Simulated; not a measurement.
Results of a calculation; reference values are marked as such.
Sg III, 104 electrons, occupied as [Hg] 5f14 6p4 6d3 7s1 7d2 (not the ground configuration). Code: a radial shooting solver on a logarithmic mesh with Libxc functionals. Model: Dirac Kohn-Sham, LDA (Slater exchange, Perdew-Zunger correlation), spin-unpolarised, spherical densities, point nucleus; open shells are shared between the two j in proportion to 2j + 1.

X-ray form factor f0, the Fourier transform of the density (f0(0) = 104):

| sin(theta)/lambda (1/angstrom) | f0 (electrons) |
|---|---|
| 0.05 | 102.348 |
| 0.1 | 98.710 |
| 0.15 | 94.641 |
| 0.2 | 90.338 |
| 0.25 | 85.787 |
| 0.3 | 81.190 |
| 0.4 | 72.541 |
| 0.5 | 65.008 |
| 0.6 | 58.622 |
| 0.8 | 48.804 |
| 1 | 41.848 |
| 1.25 | 35.512 |
| 1.5 | 30.541 |
| 2 | 22.703 |

The calculation behind this took 0.32 s of wall time on one thread (processor not recorded).
